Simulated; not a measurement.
Values are calculated unless marked as measured or tabulated.
Task: The mean radii <r> (bohr) of the occupied orbitals of an atom or ion are listed with their occupations. Level of theory: Dirac Kohn-Sham, PBE, spin-unpolarised, spherical densities, point nucleus (a radial shooting solver on a logarithmic mesh with Libxc functionals).

| orbital | occ. | <r> |
|---|---|---|
| 1s1/2 | 2 | 0.01528 |
| 2s1/2 | 2 | 0.06355 |
| 2p1/2 | 2 | 0.05196 |
| 2p3/2 | 4 | 0.06126 |
| 3s1/2 | 2 | 0.1652 |
| 3p1/2 | 2 | 0.1559 |
| 3p3/2 | 4 | 0.1728 |
| 3d3/2 | 4 | 0.1498 |
| 3d5/2 | 6 | 0.1549 |
| 4s1/2 | 2 | 0.3630 |
| 4p1/2 | 2 | 0.3632 |
| 4p3/2 | 4 | 0.3983 |
| 4d3/2 | 4 | 0.4000 |
| 4d5/2 | 6 | 0.4110 |
| 4f5/2 | 6 | 0.4149 |
| 4f7/2 | 8 | 0.4208 |
| 5s1/2 | 2 | 0.7893 |
| 5p1/2 | 2 | 0.8348 |
| 5p3/2 | 4 | 0.9204 |
| 5d3/2 | 4 | 1.101 |
| 5d5/2 | 6 | 1.138 |
| 6s1/2 | 2 | 1.924 |
| 6p1/2 | 1.33333 | 2.270 |
| 6p3/2 | 2.66667 | 2.567 |

Name the element and its charge. Open shells, if any, are shared by 2j + 1.

Result: Z = 85, astatine, charge +1: At+ in [Hg] 6p4. The 1s radius gives Z: for a bare nucleus <r> = (2 gamma + 1)/(2Z) with gamma = sqrt(1 - (Z/c)^2), 0.01511 bohr for Z = 85, and screening makes it slightly larger (0.01528 here). The occupations add up to 84, and the charge is Z minus that.

Time and hardware: the calculation behind this took 0.17 s on one thread (processor not recorded).
